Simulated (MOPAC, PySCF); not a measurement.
[W(Cl)(CH3)5], neutral singlet in the gas phase. 

Cartesian coordinates (Å):
```xyz
22

W      0.0685    -0.0703     0.2795
Cl    -1.2500    -1.0270     1.9583
C     -0.1492     0.5946    -1.7965
H      0.1629    -0.1133    -2.5846
H      0.4893     1.5038    -1.8763
H     -1.1988     0.9051    -1.9807
C     -0.5203    -1.9179    -0.7249
H     -0.0977    -2.0820    -1.7311
H     -1.6290    -1.8601    -0.7951
H     -0.2568    -2.7711    -0.0656
C     -0.9776     1.7877     0.4246
H     -2.0343     1.6894     0.1030
H     -0.5134     2.6386    -0.1105
H     -0.9701     1.9979     1.5179
C      1.9102    -0.7108    -0.7348
H      1.8108    -1.0873    -1.7682
H      2.2921    -1.5346    -0.0916
H      2.6641     0.1039    -0.7243
C      1.6287     0.4811     1.6225
H      2.1590     1.3602     1.1964
H      2.3709    -0.2892     1.9014
H      1.0871     0.8090     2.5374
```
Charge 0, multiplicity 1.

All levels are single points at this geometry (PBE-D3(BJ)/def2-SVP); Pople sets use spherical d functions. Orbital energies aren't observables, and empty levels follow the basis.

M06-2X/6-31G* (LANL2DZ on W) in PySCF gives gap (eV) = 6.82.

Problem. Estimate the gap (eV) from each of these levels: B3LYP-D3(BJ)/def2-TZVP in PySCF; PBE-D3(BJ)/def2-TZVP in PySCF; TPSSh-D3(BJ)/def2-TZVP in PySCF; B3LYP/6-311+G** (LANL2DZ on W) in PySCF; B3LYP/6-31G* (LANL2DZ on W) in PySCF; B3LYP/LANL2DZ in PySCF; BP86/6-31G* (LANL2DZ on W) in PySCF; PBE/6-31G* (LANL2DZ on W) in PySCF; SVWN5/6-31G* (LANL2DZ on W) in PySCF; HF/6-31G* (LANL2DZ on W) in PySCF; PM6 in MOPAC; PM7 in MOPAC.

Solution. 
```tsv
level	gap (eV)
B3LYP-D3(BJ)/def2-TZVP in PySCF	4.34
PBE-D3(BJ)/def2-TZVP in PySCF	2.66
TPSSh-D3(BJ)/def2-TZVP in PySCF	3.64
B3LYP/6-311+G** (LANL2DZ on W) in PySCF	4.22
B3LYP/6-31G* (LANL2DZ on W) in PySCF	4.24
B3LYP/LANL2DZ in PySCF	4.25
BP86/6-31G* (LANL2DZ on W) in PySCF	2.57
PBE/6-31G* (LANL2DZ on W) in PySCF	2.59
SVWN5/6-31G* (LANL2DZ on W) in PySCF	2.50
HF/6-31G* (LANL2DZ on W) in PySCF	11.21
PM6 in MOPAC	8.05
PM7 in MOPAC	9.53
```
